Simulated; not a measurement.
def2 core potentials replace the inner electrons of Sn.

Species: [(HSn)12O14(OH)6]2+ (charge 2, multiplicity 1).

**Question.** Give a relaxed geometry from PBE-D3(BJ)/def2-SVP run with an electronic-structure code.

**Answer.** This is not unique; one that fits is the end point of this relaxation, one of several conformers.
Cartesian coordinates (Å) in one orientation:
```xyz
50

Sn     3.261     0.000    -0.219
Sn     1.630     2.825     0.218
Sn    -1.631     2.824    -0.221
Sn    -3.262    -0.001     0.219
Sn    -1.630    -2.825    -0.218
Sn     1.631    -2.824     0.221
O      2.582     1.327     1.310
O     -0.144     2.900     1.309
O     -2.440     1.574     1.309
O     -2.439    -1.574     1.311
O     -0.143    -2.899     1.312
O      2.582    -1.325     1.311
Sn     1.969     0.002     2.893
Sn    -0.986     1.707     2.892
Sn    -0.985    -1.705     2.893
O     -0.001     0.001     2.078
O      0.930     1.614     3.877
O     -1.867     0.001     3.873
O      0.932    -1.612     3.877
O      2.439     1.573    -1.311
O      0.143     2.899    -1.312
O     -2.583     1.324    -1.311
O     -2.583    -1.327    -1.310
O      0.144    -2.900    -1.309
O      2.440    -1.574    -1.309
Sn     0.985     1.704    -2.893
Sn    -1.970    -0.002    -2.892
Sn     0.985    -1.707    -2.892
O      0.000    -0.001    -2.078
O     -0.932     1.611    -3.877
O     -0.932    -1.618    -3.873
O      1.863    -0.002    -3.876
H      4.964     0.001    -0.359
H      2.481     4.300     0.357
H     -2.483     4.299    -0.362
H     -4.965    -0.001     0.360
H     -2.481    -4.300    -0.358
H      2.483    -4.299     0.362
H      3.393     0.003     3.850
H     -1.698     2.941     3.849
H     -1.696    -2.938     3.853
H      1.284     2.228     4.549
H     -2.555     0.002     4.566
H      1.282    -2.218     4.557
H      1.696     2.937    -3.852
H     -3.394    -0.003    -3.851
H      1.698    -2.941    -3.849
H     -1.283     2.219    -4.556
H     -1.279    -2.219    -4.560
H      2.565    -0.002    -4.555
```
